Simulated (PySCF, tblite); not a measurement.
Isomers of C5H5N2O (doublet state), one GFN2-xTB conformer each. Single-point energies are computed at B3LYP/pcH-1 (PySCF, gas phase, no added dispersion term), electronic only. GFN2-xTB treats the open shell by occupation alone, and not every SCF solution was tested for stability.

| SMILES | GFN2-xTB relative energy (kJ/mol) |
| --- | --- |
| [H]/N=[C]\[C@@H]1CO[C@H]1C#N | 34.3 |
| [H]/[C]=C\[C@@H](C#N)C(N)=O | 0.0 |
| [H]/N=[C]\CO/C=C/C#N | 33.0 |

Conformers: `[H]/[N:8]=[C:7]\[C@H:6]1[C@H:3]([C:2]#[N:1])[O:4][CH2:5]1` (doublet state) with C5–C6–C7–N8 122°; `[H]/[C:1]=[CH:2]\[C@@H:3]([C:4]#[N:5])[C:6]([NH2:7])=[O:8]` (doublet state) with C1–C2–C3–C4 121°, C2–C3–C6–N7 -74°, C3–C6–N7–H -178° and -12°; `[H]/[N:8]=[C:7]\[CH2:6][O:5]/[CH:4]=[CH:3]/[C:2]#[N:1]` (doublet state) with C3–C4–O5–C6 0°, C4–O5–C6–C7 180°, O5–C6–C7–N8 0°.

Q: What does B3LYP/pcH-1 give for the same structures?

A: 
| SMILES | B3LYP/pcH-1 E (Eh) | B3LYP/pcH-1 (kJ/mol) | GFN2-xTB (kJ/mol) | point group |
| --- | --- | --- | --- | --- |
| [H]/[C]=C\[C@@H](C#N)C(N)=O | -378.18214 | 0.0 | 0.0 | C1 |
| [H]/N=[C]\CO/C=C/C#N | -378.15727 | 65.3 | 33.0 | Cs |
| [H]/N=[C]\[C@@H]1CO[C@H]1C#N | -378.13500 | 123.8 | 34.3 | C1 |

Both levels put the same isomer lowest; measured from each level's own lowest isomer, the values differ by up to 89.5 kJ/mol ([H]/N=[C]\[C@@H]1CO[C@H]1C#N: 34.3 against 123.8). As drawn, the highest has a four-membered ring, which the lowest lacks.

Q: What happens when harmonic zero-point energies from GFN2-xTB frequencies are added?

A: 
| SMILES | ZPE (kJ/mol) | electronic (kJ/mol) | with ZPE (kJ/mol) |
| --- | --- | --- | --- |
| [H]/[C]=C\[C@@H](C#N)C(N)=O | 232.8 | 0.0 | 0.0 |
| [H]/N=[C]\CO/C=C/C#N | 232.4 | 65.3 | 64.8 |
| [H]/N=[C]\[C@@H]1CO[C@H]1C#N | 236.4 | 123.8 | 127.3 |

The zero-point energies span 4.0 kJ/mol. The order is unchanged.

Wall-clock times with 13 atoms in the input: PySCF (3 runs), 47 to 52 s each. They ran on one thread of Arm Neoverse V2. The times give a sense of scale. The hosts were shared, so the times are rough.
